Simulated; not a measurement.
`S[CH2][ZnH]` + CH₃OH → `C[O][ZnH]` + CH₃SH at 600 K and 1 bar (ligand exchange at a Zn–C bond).

Gas-phase electronic energies from the program, PBE0-D4/def2-TZVP geometries. CCSD(T)/CBS adds triple-zeta CCSD(T) − MP2 to the extrapolated MP2 energy (def2 sets, frozen cores). This one scheme is used for every species. Scalar relativity is left out up to krypton. One conformer a species, not always the lowest.

```tsv
species	CCSD(T)/CBS energy (Eh)	H − E (kJ/mol)	S (J/(mol·K))
`S[CH2][ZnH]`	-2216.58625	154.9	375.7
CH₃OH	-115.61712	163.6	277.3
`C[O][ZnH]`	-1893.99751	165.3	357.2
CH₃SH	-438.22835	152.3	296.8
```

H − E and S are ideal-gas, rigid-rotor, harmonic terms from PBE0-D4/def2-TZVP, for one conformer and one mirror image of each species. 1 Eh = 2625.50 kJ/mol, R = 8.31446 J/(mol·K).

**Question.** By hand: ΔE, ΔH, ΔS and ΔG.

**Answer.** ΔE = (-1893.99751) + (-438.22835) − (-2216.58625) − (-115.61712) = -0.02249 Eh = -59.0 kJ/mol. Δ(H − E) = 165.3 + 152.3 − 154.9 − 163.6 = -0.9, so ΔH = -59.9 kJ/mol. ΔS = 357.2 + 296.8 − 375.7 − 277.3 = 1.0 J/(mol·K). ΔG = -59.9 − 600 × (1.0)/1000 = -60.5 kJ/mol.

**Question.** By hand: the equilibrium constant, and the temperature at which ΔG would vanish if ΔH and ΔS stayed fixed.

**Answer.** log₁₀ K = −ΔG/(RT ln 10) = 5.3. ΔH and −TΔS have one sign here, so there is no such temperature. One of them is within its doubt of zero, so this could turn.

The number of gas molecules stays the same, so ΔS is small and ΔH decides. A doubt of 5 kJ/mol in ΔE shifts log₁₀ K by 0.4 here. Other conformers and mirror images would add mixing entropy, several J/(mol·K) or more a flexible species. These are equilibria of isolated gas molecules and say nothing of rates. Largest T1 diagnostic: 0.017 (customary marks: 0.02 for closed shells, 0.045 for open ones).

Wall-clock times of runs on species here (6 to 7 atoms): PBE0-D4/def2-TZVP relaxation (4 runs), 2.7 to 29 s each; PBE0-D4/def2-TZVP vibrational analysis (4 runs), 7.5 s to 1.9 min each. They ran on 2 to 4 threads of various AMD EPYC, Arm Neoverse and Intel Xeon processors (where recorded). Some hosts were shared, and the program was a development build.
